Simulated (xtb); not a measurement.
xtb input (GFN1-xTB):

```bash
xtb mol.xyz --gfn 1 --sp --chrg 1 --uhf 1
```
mol.xyz:
```
2

Tl    -0.00000000    -0.00000000    -1.35233612
I      0.00000000     0.00000000     2.06677785
```

Output:

```
           -------------------------------------------------
          |                Calculation Setup                |
           -------------------------------------------------

           -------------------------------------------------
          |                 G F N 1 - x T B                 |
           -------------------------------------------------

        Reference                      10.1021/acs.jctc.7b00118
      * Hamiltonian:
        H0-scaling (s, p, d)           1.850000    2.250000    2.000000
        zeta-weighting                 0.000000
      * Dispersion:
        s8                             2.400000
        a1                             0.630000
        a2                             5.000000
        s9                             0.000000
      * Repulsion:
        kExp                           1.500000
        rExp                           1.000000
      * Coulomb:
        alpha                          2.000000
        third order                    atomic
        anisotropic                    false
      * Halogen bond correction:
        rad-scale                      1.300000
        damping                        0.440000

          ...................................................
          :                      SETUP                      :
          :.................................................:
          :  # basis functions                  14          :
          :  # atomic orbitals                  13          :
          :  # shells                            5          :
          :  # electrons                         9          :
          :  # halogen bonds                     0          :
          :  max. iterations                   250          :
          :  Hamiltonian                  GFN1-xTB          :
          :  restarted?                      false          :
          :  GBSA solvation                  false          :
          :  PC potential                    false          :
          :  electronic temp.          300.0000000     K    :
          :  accuracy                    1.0000000          :
          :  -> integral cutoff          0.2500000E+02      :
          :  -> integral neglect         0.1000000E-07      :
          :  -> SCF convergence          0.1000000E-05 Eh   :
          :  -> wf. convergence          0.2000000E-04 e    :
          :  Broyden damping             0.4000000          :
          :  net charge                          1          :
          :  unpaired electrons                  1          :
          ...................................................

 iter      E             dE          RMSdq      gap      omega  full diag
   1     -4.7372635 -0.473726E+01  0.544E+00    6.61       0.0  T
   2     -4.7378361 -0.572597E-03  0.322E+00    6.51       1.0  T
   3     -4.7382784 -0.442280E-03  0.136E-01    6.36       1.0  T
   4     -4.7383286 -0.502008E-04  0.771E-02    6.32       1.0  T
   5     -4.7383471 -0.184446E-04  0.615E-02    6.24       1.2  T
   6     -4.7383546 -0.756598E-05  0.843E-03    6.27       8.4  T
   7     -4.7383548 -0.184827E-06  0.866E-05    6.27     816.4  T
   8     -4.7383548  0.882281E-10  0.171E-04    6.27     413.9  T

   *** convergence criteria satisfied after 8 iterations ***

         #    Occupation            Energy/Eh            Energy/eV
      -------------------------------------------------------------
         1        2.0000           -1.0659015             -29.0047
         2        2.0000           -0.7419626             -20.1898
         3        1.8618           -0.6129061             -16.6780
         4        1.5691           -0.6114311             -16.6379
         5        1.5691           -0.6114311             -16.6379 (HOMO)
         6                         -0.3808651             -10.3639 (LUMO)
         7                         -0.3808651             -10.3639
         8                         -0.3267859              -8.8923
         9                         -0.2530727              -6.8865
        10                         -0.2530727              -6.8865
       ...                                ...                  ...
        13                         -0.1795056              -4.8846
      -------------------------------------------------------------
                  HL-Gap            0.2305660 Eh            6.2740 eV
             Fermi-level           -0.5536575 Eh          -15.0658 eV

 SCC (total)                   0 d,  0 h,  0 min,  0.004 sec
 SCC setup                      ...        0 min,  0.000 sec (  3.912%)
 Dispersion                     ...        0 min,  0.000 sec (  2.242%)
 classical contributions        ...        0 min,  0.000 sec (  1.104%)
 integral evaluation            ...        0 min,  0.001 sec ( 20.176%)
 iterations                     ...        0 min,  0.002 sec ( 45.035%)
 molecular gradient             ...        0 min,  0.001 sec ( 17.432%)
 printout                       ...        0 min,  0.000 sec (  9.389%)

         :::::::::::::::::::::::::::::::::::::::::::::::::::::
         ::                     SUMMARY                     ::
         :::::::::::::::::::::::::::::::::::::::::::::::::::::
         :: total energy              -4.738743509737 Eh    ::
         :: gradient norm              0.009273464562 Eh/a0 ::
         :: HOMO-LUMO gap              6.274021289076 eV    ::
         ::.................................................::
         :: SCC energy                -4.738354816386 Eh    ::
         :: -> electrostatic           0.087676032267 Eh    ::
         :: repulsion energy           0.000090336821 Eh    ::
         :: dispersion energy         -0.000479030173 Eh    ::
         :: halogen bond corr.         0.000000000000 Eh    ::
         :: add. restraining           0.000000000000 Eh    ::
         :: total charge               1.000000000003 e     ::
         :::::::::::::::::::::::::::::::::::::::::::::::::::::

           -------------------------------------------------
          |                Property Printout                |
           -------------------------------------------------

    * Orbital Energies and Occupations

         #    Occupation            Energy/Eh            Energy/eV
      -------------------------------------------------------------
         1        2.0000           -1.0659015             -29.0047
         2        2.0000           -0.7419626             -20.1898
         3        1.8618           -0.6129061             -16.6780
         4        1.5691           -0.6114311             -16.6379
         5        1.5691           -0.6114311             -16.6379 (HOMO)
         6                         -0.3808651             -10.3639 (LUMO)
         7                         -0.3808651             -10.3639
         8                         -0.3267859              -8.8923
         9                         -0.2530727              -6.8865
        10                         -0.2530727              -6.8865
        11                         -0.2408531              -6.5539
        12                         -0.2408531              -6.5539
        13                         -0.1795056              -4.8846
      -------------------------------------------------------------
                  HL-Gap            0.2305660 Eh            6.2740 eV
             Fermi-level           -0.5536575 Eh          -15.0658 eV

  Mulliken/CM5 charges         n(s)   n(p)   n(d)
     1Tl    0.83398  0.83323   1.983  0.183  0.000
     2I     0.16602  0.16677   2.003  4.824  0.007

Wiberg/Mayer (AO) data.
largest (>0.10) Wiberg bond orders for each atom

 ---------------------------------------------------------------------------
     #   Z sym  total        # sym  WBO       # sym  WBO       # sym  WBO
Note: The following floating-point exceptions are signalling: IEEE_DENORMAL
normal termination of xtb
 ---------------------------------------------------------------------------
     1  81 Tl   0.324 --     2 I    0.324
     2  53 I    0.324 --     1 Tl   0.324
 ---------------------------------------------------------------------------

Topologies differ in total number of bonds
Writing topology from bond orders to xtbtopo.mol

 dipole moment from electron density (au)
     X       Y       Z
   0.0000  -0.0000  -1.6251  total (Debye):    4.131

           -------------------------------------------------
          | TOTAL ENERGY               -4.738743509737 Eh   |
          | GRADIENT NORM               0.009273464562 Eh/α |
          | HOMO-LUMO GAP               6.274021289076 eV   |
           -------------------------------------------------

------------------------------------------------------------------------
------------------------------------------------------------------------
 total:
 SCF:
```
